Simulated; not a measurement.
All-electron atom: Lu XVII in [Kr] 4d10 4f9. Method: Dirac Kohn-Sham, LB94 model potential, spin-unpolarised, spherical densities, finite nucleus; open shells fill j = l - 1/2 first; Fermi nuclear charge, rms radius 5.37 fm; computed with a radial shooting solver on a logarithmic mesh with Libxc functionals.

Spin-orbit splittings of the eigenvalues, e(l+1/2) - e(l-1/2), with zeta = 2 splitting/(2l+1) and mean radii in bohr:

shell	occ.	splitting (eV)	zeta (eV)	<r> j=l-1/2	<r> j=l+1/2
2p	6	1127	751.4	0.06723	0.07486
3p	6	240.2	160.1	0.2015	0.2156
3d	10	52.60	21.04	0.1892	0.1936
4p	6	56.41	37.61	0.4777	0.5082
4d	10	10.74	4.294	0.5215	0.5312
4f	9	2.175	0.6215	0.5587	0.5635
5p	0	15.43	10.29	0.9971	1.042

Time and hardware: the run behind this needed 0.11 s of wall time on one thread (processor not recorded).
